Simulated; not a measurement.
Species: N4+. Configuration: [He] 2p1 (not the ground configuration).

All-electron calculation, non-relativistic Kohn-Sham, PBE, spin-unpolarised, spherical densities, point nucleus; without spin polarisation the odd electron is poorly described. Program: a radial shooting solver on a logarithmic mesh with Libxc functionals.

Energy parts (hartree):
| part | energy |
|---|---|
| total | -47.90484 |
| kinetic | 47.84479 |
| electron-nucleus | -102.43404 |
| Hartree | 11.29019 |
| exchange-correlation | -4.60577 |

Orbitals (lengths in bohr, moments of r in powers of bohr; r(max) is where P^2 peaks):
| orbital | occ. | eigenvalue (hartree) | r(max) |
|---|---|---|---|
| 1s | 2 | -17.54039 | 0.1480 |
| 2s | 0 | -3.16711 | 0.8959 |
| 2p | 1 | -2.79734 | 0.7633 |
| 3d | 0 | -1.05424 | 1.911 |

The highest occupied level is 2p at -76.120 eV. The configuration is held as typed, so some empty levels lie below it. The density falls to 0.001 e/bohr^3 at r = 2.14 bohr.

Timing: the run behind this took 0.05 s of wall time on one thread (processor not recorded).
